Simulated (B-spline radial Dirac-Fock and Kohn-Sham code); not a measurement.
## Run log: Cf⁺

ΔSCF core binding energies without Breit or QED terms, calculated with a radial atomic solver. Keys: rel is the Hamiltonian (dirac, or spin-free x2c and nr, where L3 and M5 stand for the whole 2p and 3d shells), method is hf or an exchange,correlation pair (spin-unpolarised, also for the hole states), nuc the nuclear model, radius_factor scales its radius, rmax is the box in bohr, h the logarithmic mesh step, order the B-spline order, points the quadrature points per cell, c_factor scales the speed of light, and damp, ndamp, maxit and tol steer the iteration. The run stops when the commutator error falls below 10·tol·max(1, Z/10), or the numerical noise floor, and the energy has settled to about 1e-8 Ha; the virial ratio is −V/T.

Input (task.json):

```json
{"items": [{"Z": 98, "q": 1, "cfg": [[1, 0, 2], [2, 0, 2], [2, 1, 6], [3, 0, 2], [3, 1, 6], [3, 2, 10], [4, 0, 2], [4, 1, 6], [4, 2, 10], [4, 3, 14], [5, 0, 2], [5, 1, 6], [5, 2, 10], [5, 3, 10], [6, 0, 2], [6, 1, 6], [7, 0, 1]], "A": 251, "rrms": 5.8435, "do": "settings", "holes": ["K", "L3", "M5"],
  "settings": [{"rel": "dirac", "method": "hf", "nuc": "fermi", "radius_factor": 1.0, "rmax": 45.0, "h": 0.22, "order": 8, "points": 10, "c_factor": 1.0, "maxit": 60, "damp": 0.5, "ndamp": 3, "tol": 1e-08}]}]}
```

Command: `python xray2_run.py task.json out`

Ground-state iterations:

```
iter   energy (Ha)        error
   1   -33045.19667211  3.56e+00
   2   -33052.48295641  5.43e-01
   3   -33058.74125174  1.12e-01
   4   -33059.12390268  3.77e-02
   5   -33059.18097258  2.14e-02
   6   -33059.18589236  1.75e-03
   7   -33059.18597084  4.69e-04
   8   -33059.18597867  4.26e-04
   9   -33059.18598559  2.86e-05
  10   -33059.18598568  5.24e-06
  11   -33059.18598568  5.31e-07
```

The ground state converged in 11 iterations, with total energy -33059.18599 Ha, virial ratio 1.78842 and highest orbital energy -11.32 eV. ΔSCF binding energies: K (1s) 135868.3 eV, L3 (2p3/2) 19989.2 eV, M5 (3d5/2) 4267.8 eV.
